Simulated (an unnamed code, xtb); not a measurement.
**Relative energy of two isomers of C4H8O4**

Structure I: `COCOC(=O)OC`, a singlet. Structure II: `COCOCC(=O)O`, a singlet. Both are isolated molecules in the gas phase, relaxed with B3LYP-D3(BJ)/def2-SVP; each stands in its lowest conformer found.

Problem. Which of the two would you expect CCSD(T)/def2-SVP + ΔMP2/def2-TZVPP electronic energies to favour?

Solution. Structure I; the calculation gives E(II) − E(I) = +1.73 kcal/mol.

How the difference moves with the method:

| level | geometry | E(II) − E(I) (kcal/mol) | departure from the last row (kcal/mol) | job, with rough time for the two |
| --- | --- | --- | --- | --- |
| GFN2-xTB | GFN2-xTB | +13.53 | +11.80 | optimisation |
| HF/STO-3G | GFN2-xTB | +10.73 | +8.99 | single point, 0.44 s |
| r2SCAN-D4/def2-SVP | GFN2-xTB | +4.10 | +2.37 | single point, 4.3 s |
| B3LYP-D3(BJ)/def2-SVP | B3LYP-D3(BJ)/def2-SVP | +3.39 | +1.66 | optimisation, 59 s |
| HF/def2-SVP | B3LYP-D3(BJ)/def2-SVP | +5.95 | +4.22 | part of the CCSD(T) run |
| MP2/def2-SVP | B3LYP-D3(BJ)/def2-SVP | +2.63 | +0.90 | part of the CCSD(T) run |
| CCSD(T)/def2-SVP | B3LYP-D3(BJ)/def2-SVP | +2.75 | +1.02 | single point |
| CCSD(T)/def2-SVP + ΔMP2/def2-TZVPP | B3LYP-D3(BJ)/def2-SVP | +1.73 |  | single point, 2.3 min |

As drawn, II has 1 C–C, 1 O–H in place of 1 C–O, 1 C–H.

None of the levels shown reverses the order. The largest departure from CCSD(T)/def2-SVP + ΔMP2/def2-TZVPP is that of GFN2-xTB, 11.80 kcal/mol. A small imaginary or near-zero mode remains, so no thermal terms are given. The last row adds to CCSD(T) the change of the MP2 difference between the two basis sets, here −1.02 kcal/mol.

The correlated steps freeze 8 core orbitals. Programs: unnamed code, xtb 6.7.1; the last row on 4 threads of Arm Neoverse V1 on a shared host.
